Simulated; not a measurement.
All-electron atom: neutral fermium in [Rn] 5f9 7s2 7p3 (not the ground configuration).

Calculated with a radial shooting solver on a logarithmic mesh with Libxc functionals: Dirac Kohn-Sham, LDA (Slater exchange, Perdew-Wang correlation), spin-unpolarised, spherical densities, finite nucleus; open shells fill j = l - 1/2 first; Fermi nuclear charge, rms radius 5.89 fm (estimated from 0.836 A^(1/3) + 0.57 fm).

Energy parts (hartree):
part                       energy
total                 -34863.0386
kinetic                44853.2736
electron-nucleus      -91944.9113
Hartree                12771.1152
exchange-correlation    -542.5161

Orbitals (lengths in bohr, moments of r in powers of bohr; <r^-3> diverges for s and p1/2; r(90%) holds 90 % of the orbital's charge):
1s1/2: occ. 2; eigenvalue (hartree) -5220.595; r(90%) 0.0225; <r> 0.01202; <r^2> 0.0002054; small-component weight 1.55e-01
2s1/2: occ. 2; eigenvalue (hartree) -1008.151; r(90%) 0.0789; <r> 0.04951; <r^2> 0.002981; small-component weight 3.72e-02
2p1/2: occ. 2; eigenvalue (hartree) -976.8433; r(90%) 0.0677; <r> 0.03952; <r^2> 0.002006; small-component weight 3.75e-02
2p3/2: occ. 4; eigenvalue (hartree) -762.2358; <r^-3> 48030; r(90%) 0.0828; <r> 0.05090; <r^2> 0.003161; small-component weight 3.05e-02
3s1/2: occ. 2; eigenvalue (hartree) -261.7363; r(90%) 0.192; <r> 0.1295; <r^2> 0.01937; small-component weight 1.29e-02
3p1/2: occ. 2; eigenvalue (hartree) -247.0158; r(90%) 0.184; <r> 0.1209; <r^2> 0.01720; small-component weight 1.29e-02
3p3/2: occ. 4; eigenvalue (hartree) -196.5047; <r^-3> 12360; r(90%) 0.212; <r> 0.1412; <r^2> 0.02322; small-component weight 1.08e-02
3d3/2: occ. 4; eigenvalue (hartree) -173.1776; <r^-3> 2220; r(90%) 0.188; <r> 0.1211; <r^2> 0.01723; small-component weight 1.07e-02
3d5/2: occ. 6; eigenvalue (hartree) -163.4640; <r^-3> 1619; r(90%) 0.196; <r> 0.1270; <r^2> 0.01881; small-component weight 1.03e-02
4s1/2: occ. 2; eigenvalue (hartree) -70.40885; r(90%) 0.400; <r> 0.2794; <r^2> 0.08830; small-component weight 4.85e-03
4p1/2: occ. 2; eigenvalue (hartree) -63.52873; r(90%) 0.401; <r> 0.2761; <r^2> 0.08696; small-component weight 4.76e-03
4p3/2: occ. 4; eigenvalue (hartree) -49.80465; <r^-3> 3415; r(90%) 0.454; <r> 0.3150; <r^2> 0.1127; small-component weight 3.95e-03
4d3/2: occ. 4; eigenvalue (hartree) -38.89135; <r^-3> 586.6; r(90%) 0.456; <r> 0.3085; <r^2> 0.1097; small-component weight 3.74e-03
4d5/2: occ. 6; eigenvalue (hartree) -36.45389; <r^-3> 414.8; r(90%) 0.472; <r> 0.3197; <r^2> 0.1175; small-component weight 3.55e-03
4f5/2: occ. 6; eigenvalue (hartree) -22.06127; <r^-3> 107.7; r(90%) 0.464; <r> 0.3022; <r^2> 0.1062; small-component weight 3.21e-03
4f7/2: occ. 8; eigenvalue (hartree) -21.38388; <r^-3> 99.54; r(90%) 0.472; <r> 0.3075; <r^2> 0.1098; small-component weight 3.14e-03
5s1/2: occ. 2; eigenvalue (hartree) -16.88254; r(90%) 0.799; <r> 0.5667; <r^2> 0.3593; small-component weight 1.70e-03
5p1/2: occ. 2; eigenvalue (hartree) -14.02297; r(90%) 0.828; <r> 0.5829; <r^2> 0.3819; small-component weight 1.59e-03
5p3/2: occ. 4; eigenvalue (hartree) -10.43215; <r^-3> 888.9; r(90%) 0.943; <r> 0.6639; <r^2> 0.4949; small-component weight 1.29e-03
5d3/2: occ. 4; eigenvalue (hartree) -6.22489; <r^-3> 131.7; r(90%) 1.05; <r> 0.7232; <r^2> 0.5936; small-component weight 1.08e-03
5d5/2: occ. 6; eigenvalue (hartree) -5.68886; <r^-3> 91.41; r(90%) 1.09; <r> 0.7503; <r^2> 0.6388; small-component weight 1.01e-03
6s1/2: occ. 2; eigenvalue (hartree) -2.91910; r(90%) 1.72; <r> 1.216; <r^2> 1.648; small-component weight 4.40e-04
6p1/2: occ. 2; eigenvalue (hartree) -2.01787; r(90%) 1.90; <r> 1.330; <r^2> 1.983; small-component weight 3.66e-04
6p3/2: occ. 4; eigenvalue (hartree) -1.37766; <r^-3> 150.8; r(90%) 2.24; <r> 1.559; <r^2> 2.728; small-component weight 2.68e-04
5f5/2: occ. 6; eigenvalue (hartree) -1.02926; <r^-3> 13.98; r(90%) 1.55; <r> 0.9956; <r^2> 1.178; small-component weight 5.91e-04
5f7/2: occ. 3; eigenvalue (hartree) -0.94512; <r^-3> 12.63; r(90%) 1.59; <r> 1.020; <r^2> 1.240; small-component weight 5.66e-04
7s1/2: occ. 2; eigenvalue (hartree) -0.35379; r(90%) 4.33; <r> 3.007; <r^2> 10.14; small-component weight 7.35e-05
7p1/2: occ. 2; eigenvalue (hartree) -0.17360; r(90%) 5.44; <r> 3.700; <r^2> 15.52; small-component weight 4.73e-05
7p3/2: occ. 1; eigenvalue (hartree) -0.10775; <r^-3> 14.89; r(90%) 6.62; <r> 4.484; <r^2> 22.85; small-component weight 3.19e-05

The highest occupied level is 7p3/2 at -2.932 eV. The density falls to 0.001 e/bohr^3 at r = 5.55 bohr. Summed over all electrons, <r^2> = 116.6 bohr^2, which gives a Langevin (diamagnetic) susceptibility term of -92.4 x 10^-6 cm^3/mol. The electron density at the nucleus is 1.212e+07 e/bohr^3.

Cost: the calculation behind this took 0.26 s on one thread (processor not recorded).
